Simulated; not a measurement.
Kinetic energies: the exact non-interacting value of the Kohn-Sham orbitals and orbital-free approximations, as 100 (|E| - |E exact|)/|E exact|, negative where the magnitude is too small. Species: Rg [Rn] 5f14 6d10 7s1; Sr [Kr] 5s2; C3+ [He] 2s1; Yb+ [Xe] 4f14 6s1. Calculated with a radial shooting solver on a logarithmic mesh with Libxc functionals: non-relativistic Kohn-Sham, exchange-only PBE, spin-polarised, spherical densities, point nucleus. Every spin shell is full or empty, so the densities are truly spherical. Functionals are evaluated on that one density, not self-consistently.

functional	Rg	Sr	C3+	Yb+
exact (hartree)	40074.2	3131.10	34.6737	13391.0
Thomas-Fermi	-4.14	-5.76	-9.96	-4.89
von Weizsacker	-68.31	-54.48	-5.50	-62.92
TF + vW	+27.55	+39.76	+84.54	+32.19
TF + vW/9	-0.62	-0.70	+0.54	-0.77
TF + vW/5	+2.20	+3.34	+8.94	+2.52
LC94	+0.04	+0.06	+0.35	-0.05
APBEK	+0.05	+0.13	+0.31	-0.02
revAPBEK	+0.17	+0.34	+1.13	+0.13
Perdew 92	-0.61	-0.69	+0.56	-0.76
Thakkar	-0.86	-0.48	+0.56	-0.81
Pearson	-0.74	-1.02	-3.96	-0.94
LKT	+14.08	+21.33	+55.84	+16.70
DePristo-Kress	-0.20	-0.07	-0.12	-0.26
Ernzerhof	-0.45	-0.38	+3.32	-0.55

Time and hardware: 4 timed runs behind this took 0.05 to 0.25 s of wall time each, on one thread (processor not recorded).
